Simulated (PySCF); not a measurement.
This PySCF input asks for the NMR shieldings of `InChI=1S/C5H5NSSe/c1-6-4-2-3-8-5(4)7/h2-3,7H,1H2/p-1`; the geometry comes from GFN2-xTB.

```python
import basis_set_exchange as bse
import numpy as np
from pyscf import gto, dft
from pyscf.prop import nmr

atoms = """
C    -2.131973   -1.067865   -0.092219
N    -0.910958   -1.092559    0.254690
C     0.015931   -0.110254    0.052900
C     1.331044   -0.374805    0.549012
C     2.265512    0.575007    0.358705
Se    1.582807    2.072103   -0.550033
C    -0.142869    1.125610   -0.577424
S    -1.473360    1.831113   -1.281335
H    -2.641919   -0.258473   -0.607176
H    -2.722194   -1.945688    0.151171
H     1.531093   -1.308269    1.052668
H     3.298082    0.553396    0.663014
"""
names = dict.fromkeys(["C", "N", "Se", "S", "H"], "pcSseg-1")
basis = {el: gto.basis.parse(bse.get_basis(n, elements=[el], fmt="nwchem")) for el, n in names.items()}
mol = gto.M(atom=atoms, basis=basis, charge=-1, verbose=0)
mf = dft.RKS(mol, xc="PBE0")
mf.grids.level = 2
mf.grids.alignment = dft.numint.BLKSIZE   # the property module wants whole blocks of grid points
mf.conv_tol = 1e-9
mf.kernel()

calc = nmr.RKS(mf)   # GIAO
C = mf.mo_coeff
Co = C[:, mf.mo_occ > 0]
resp = mf.gen_response(singlet=True, hermi=2)
def vind(x):   # induced exchange potential for any number of trial vectors
    d = np.einsum("pi,xij,qj->xpq", C, 2 * x.reshape(-1, C.shape[1], Co.shape[1]), Co, optimize=True)
    return np.einsum("xpq,pi,qj->xij", resp(d - d.transpose(0, 2, 1)), C, Co, optimize=True).ravel()
mo1, _ = nmr.rhf.solve_mo1(calc, with_cphf=vind)
sigma = calc.kernel(mo1)
for i, s in enumerate(sigma):   # ppm
    w = np.linalg.eigvalsh((s + s.T) / 2)
    print("%2d %-2s iso %8.1f  s11 %8.1f  s22 %8.1f  s33 %8.1f" % (i, mol.atom_pure_symbol(i), w.mean(), *w))
```

Question: What are the results?

Answer: 
```
 0 C  iso     52.6  s11    -54.4  s22     72.7  s33    139.4
 1 N  iso   -110.7  s11   -437.9  s22   -158.9  s33    264.7
 2 C  iso     46.2  s11    -26.5  s22     40.8  s33    124.3
 3 C  iso     44.3  s11    -39.9  s22     57.1  s33    115.7
 4 C  iso     70.1  s11    -20.1  s22     88.8  s33    141.5
 5 Se iso   1025.8  s11    303.3  s22   1273.7  s33   1500.5
 6 C  iso    -11.5  s11    -81.8  s22    -20.5  s33     67.8
 7 S  iso    271.5  s11   -101.6  s22    273.7  s33    642.4
 8 H  iso     21.7  s11     16.5  s22     20.6  s33     28.0
 9 H  iso     25.2  s11     22.9  s22     24.9  s33     27.8
10 H  iso     25.3  s11     23.2  s22     23.9  s33     28.6
11 H  iso     26.1  s11     23.6  s22     25.2  s33     29.6
```

These numbers come from an equivalent density-fitted implementation of the same equations, which agrees with the script to about 0.01 ppm for H and up to a few tenths of a ppm for heavy atoms, so last digits may differ.

Relativistic effects, spin–orbit coupling among them, are left out; they matter for Se and for the light atoms bonded to it.

Size and cost of the density-fitted run: 187 basis functions, 40 s wall time on 1 thread of an Arm Neoverse V1, shared host; peak memory 0.91 GiB.
